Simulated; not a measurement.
All-electron atom: Pb3+ in [Kr] 4d10 4f14 5s2 5p5 5d10 6s2 (not the ground configuration). All-electron calculation, scalar-relativistic Kohn-Sham, LDA (Slater exchange, Perdew-Zunger correlation), spin-unpolarised, spherical densities, point nucleus. Program: a radial shooting solver on a logarithmic mesh with Libxc functionals.

Local quantities along the radius. ELF = 1/(1 + alpha^2) is the electron localisation function; alpha = (tau - tau_W)/tau_unif compares the Pauli kinetic energy density with that of the uniform gas. tau is taken from the large components.

```
   r/bohr * ELF (the largest magnitude, 1, reaches the edge; | marks zero)
0.0006142 |                                                      *
0.0007208 |                                                      *
0.0008458 |                                                      *
0.0009847 |                                                      *
 0.001156 |                                                      *
 0.001356 |                                                      *
 0.001591 |                                                      *
 0.001867 |                                                      *
 0.002174 |                                                      *
 0.002551 |                                                      *
 0.002994 |                                                      *
 0.003513 |                                                      *
 0.004123 |                                                      *
   0.0048 |                                                      *
 0.005632 |                                                      *
  0.00661 |                                                     *
 0.007757 |                                                     *
  0.00903 |                                                    *
   0.0106 |                                                 *
  0.01244 |                                             *
  0.01459 |                                    *
  0.01713 |                           *
  0.01994 |                    *
   0.0234 |                 *
  0.02746 |                    *
  0.03222 |                           *
  0.03781 |                                   *
  0.04402 |                                       *
  0.05165 |                                       *
  0.06062 |                                   *
  0.07113 |                          *
  0.08348 |                   *
  0.09718 |                    *
    0.114 |                            *
   0.1338 |                                    *
    0.157 |                                      *
   0.1843 |                               *
   0.2146 |                   *
   0.2518 |               *
   0.2955 |                          *
   0.3467 |                                    *
   0.4069 |                                      *
   0.4737 |                                  *
   0.5559 |                       *
   0.6523 |                *
   0.7655 |                     *
   0.8983 |                              *
    1.046 |                                  *
    1.227 |                               *
     1.44 |                          *
     1.69 |                      *
    1.968 |                    *
    2.309 |                   *
     2.71 |                 *
     3.18 |              *
    3.731 |        *
    4.344 |   *
    5.098 |*
    5.982 *
```

On this mesh the ELF has minima near r = 0.023, 0.083, 0.25, 0.65 bohr, which separate the shells, and maxima near 0.052 (0.73), 0.16 (0.71), 0.41 (0.71), 1.0 (0.63).

Timing: the run behind this took 0.23 s of wall time on one thread (processor not recorded).
